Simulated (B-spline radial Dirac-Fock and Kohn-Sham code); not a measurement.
Form factor and incoherent scattering function of Bk⁷⁹⁺

System: berkelium as Bk⁷⁹⁺, configuration [Ne] 3s2 3p6.

Method: configuration-average Dirac-Fock orbitals. Computed with a radial B-spline solver. f₀ is the Fourier transform of the spherical electron density, S the Waller-Hartree incoherent function, and s = sin θ/λ.

```tsv
s (Å⁻¹)	f₀	S
0	18.000	0.000
0.05	17.997	0.004
0.1	17.987	0.015
0.15	17.970	0.034
0.2	17.946	0.061
0.25	17.916	0.095
0.3	17.880	0.136
0.35	17.837	0.184
0.4	17.787	0.240
0.45	17.732	0.302
0.5	17.670	0.371
0.6	17.527	0.529
0.7	17.362	0.711
0.8	17.173	0.914
0.9	16.964	1.138
1	16.735	1.380
1.1	16.488	1.637
1.2	16.225	1.907
1.4	15.654	2.477
1.6	15.038	3.072
1.8	14.390	3.676
2	13.723	4.279
2.5	12.058	5.717
3	10.517	7.005
3.5	9.198	8.126
4	8.134	9.090
5	6.680	10.610
6	5.794	11.730
```

f₀ starts at the number of electrons, 18, and has fallen to half at s ≈ 3.59 Å⁻¹. The sum of ⟨r²⟩ over the electrons is 0.1820 bohr².
